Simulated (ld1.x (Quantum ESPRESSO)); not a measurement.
LDA (PZ) PAW dataset for actinium, fully relativistic all-electron reference.

```
Element                 : actinium
Generator               : ld1.x (Quantum ESPRESSO) 7.5
Type                    : PAW
Functional              : LDA (PZ)
Relativity              : fully relativistic
Frozen core             : [Xe] 4f14 5d10
Valence charge          : 11
Reference configuration : 5f0 6s2 6p6 6d0 7s0 7p0 (charge +3)
Partial waves           : 6s (bound): rcut 1.95, rcutus 2.35 bohr; 7s (bound, empty): rcut 1.95, rcutus 2.35 bohr; 6p (bound): rcut 2.50, rcutus 2.80 bohr; 7p (bound, empty): rcut 2.50, rcutus 2.80 bohr; 6d (bound, empty): rcut 3.25, rcutus 3.90 bohr; 6d channel at -0.35 Ry: rcut 3.25, rcutus 3.90 bohr; 5f (bound, empty): rcut 1.20, rcutus 1.50 bohr; 5f channel at 0.05 Ry: rcut 1.20, rcutus 1.50 bohr
Local potential         : all-electron potential smoothed inside 3.15 bohr (lloc = -1)
Core correction         : Bessel-smoothed model core inside 1.30 bohr
Augmentation charge     : PSQ, inside the norm-conserving radii
```

Open shells are filled in proportion to 2j + 1 (rel_dist='average').

All-electron outer shells of the reference configuration (LDA (PZ), scalar-relativistic, ld1.x):

| shell | level (eV) | outermost node (bohr) | outermost maximum (bohr) |
| --- | --- | --- | --- |
| 5p | -197.17 | 0.43 | 0.75 |
| 5d | -102.19 | 0.45 | 0.86 |
| 6s | -62.50 | 0.83 | 1.45 |
| 6p | -41.46 | 0.95 | 1.73 |
| 5f | -21.19 | 0.47 | 1.24 |
| 6d | -21.08 | 1.16 | 2.40 |
| 7s | -20.48 | 1.85 | 3.23 |
| 7p | -14.97 | 2.24 | 3.95 |

(1) Does this generation succeed?

Answers

(1) No. ld1.x (Quantum ESPRESSO) 7.5 stopped with "new_paw_hamiltonian: negative rho": the spherical valence density built from the smooth waves and the augmentation charge turned negative at some radius.

Run time: the run behind this lasted 0.35 s of wall time on one thread (processor not recorded).
